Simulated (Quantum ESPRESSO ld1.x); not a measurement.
U IV, 89 electrons, occupied as [Rn] 5f3 (the NIST ground configuration). Method: Dirac Kohn-Sham, PBEsol, spin-unpolarised, spherical densities, point nucleus; open shells are shared between the two j in proportion to 2j + 1; speed of light set to 685.18 atomic units (5 times the physical value, a model run); computed with ld1.x of Quantum ESPRESSO 7.5.

Normalised radial functions P(r) = r R(r) (large component), r in bohr:

```
   r/bohr * 5d3/2, o 6s1/2 (the largest magnitude, 1.23, reaches the edge; | marks zero, & curves that meet)
0.0005455                             &
0.0007334                             *o
0.0009861                             *o
 0.001315                             *o
 0.001768                             *o
 0.002377                             *o
 0.003196                             * o
 0.004297                             * o
 0.005777                             * o
 0.007706                             * o
  0.01036                             * o
  0.01393                             * o
  0.01873                             |&
  0.02518                            o| *
  0.03385                          o  |  *
  0.04515                         o   |     *
   0.0607                          o  |        *
  0.08161                             |o         *
   0.1097                             |    o   *
   0.1475                             |  * o
   0.1983                     *      o|
   0.2645              *       o      |
   0.3557                   *    o    |
   0.4782                             |     o*
   0.6429                             |          o           *
   0.8643                             |o                         *
    1.153               o             |                  *
     1.55        o                    |       *
    2.084              o              | *
    2.802                       o     *
    3.767                            o*
    5.064                             &
```

5d3/2: eigenvalue -127.18 eV, 2 radial nodes at r = 0.159, 0.430 bohr, <r> = 0.879 bohr, 90 % of the charge inside 1.28 bohr. 6s1/2: eigenvalue -58.005 eV, 5 radial nodes at r = 0.0206, 0.0766, 0.188, 0.408, 0.881 bohr, <r> = 1.66 bohr, 90 % of the charge inside 2.35 bohr.

Cost: the calculation behind this took 2.8 s of wall time on one thread (processor not recorded).
